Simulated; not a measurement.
Abstraction of Cl: CH2ClI + C2H3O → CH2I + C2H3ClO

Species: CH2ClI (chloroiodomethane) `ClCI`, singlet; C2H3O `C[C]=O`, doublet; CH2I `[CH2]I`, doublet; C2H3ClO (acetyl chloride) `CC(=O)Cl`, singlet. A radical takes Cl: the energy is the difference in strength between two C–Cl bonds in different surroundings.

Shapes, held fixed at every level: PBE0-D4/def2-TZVP. Programs: an electronic-structure code. The zero-point and thermal change to 298 K, harmonic and unscaled (PBE0-D4/def2-TZVP), is -5.1 kJ/mol.

```
              level                    kind  ΔH(298 K) (kJ/mol)  less CCSD(T)/def2-TZVPP core time (sum over the molecules)
       MP2/def2-SVP     perturbation theory               -24.2                     -0.6                                  –
      HF/def2-TZVPP            Hartree–Fock               -31.2                     -7.6                                  –
   SPW92/def2-TZVPP                     LDA               -33.5                     -9.9                              7.7 s
B3LYP-D4/def2-TZVPP           global hybrid               -25.2                     -1.6                               22 s
BHLYP-D4/def2-TZVPP           global hybrid               -24.0                     -0.4                               18 s
 PBE0-D4/def2-TZVPP           global hybrid               -28.8                     -5.2                               16 s
 wB97M-V/def2-TZVPP  range-separated hybrid               -22.4                     +1.2                               57 s
 CCSD(T)/def2-TZVPP   coupled cluster or CI               -23.6                      0.0                            3.7 min
```

The highest level, CCSD(T)/def2-TZVPP, gives ΔH(298 K) = -23.6 kJ/mol; the levels span -33.5 to -22.4. The column of differences is taken from that level and isn't an error. No measured value is set beside it here. Open shells run unrestricted. For atoms past krypton def2 sets carry core potentials with scalar relativity. Outer-core shells of I are correlated in most correlated rows, in sets that cover them unevenly. Core time is wall time times threads, on shared x86 and Arm servers, and rough.

Cost: 25 timed runs behind this (inputs of 4 to 7 atoms) needed 0.65 to 40 s of wall time each (median 2.1 s), on 2 to 4 threads of Arm Neoverse V1 (where recorded). Among them: BHLYP-D4/def2-TZVPP single point (3 runs), 1.2 to 2.1 s each; PBE0-D4/def2-TZVPP single point (3 runs), 1.1 to 1.7 s each; CCSD(T)/def2-SVP single point (3 runs), 1.1 to 4.7 s each; wB97M-V/def2-TZVPP single point (3 runs), 4 to 6 s each; CCSD(T)/def2-TZVPP single point (3 runs), 19 to 32 s each; PBE0-D4/def2-TZVP vibrational analysis (4 runs), 19 to 40 s each. This isn't a like-for-like benchmark. Some hosts were shared, so the times are rough. The program was a development build.
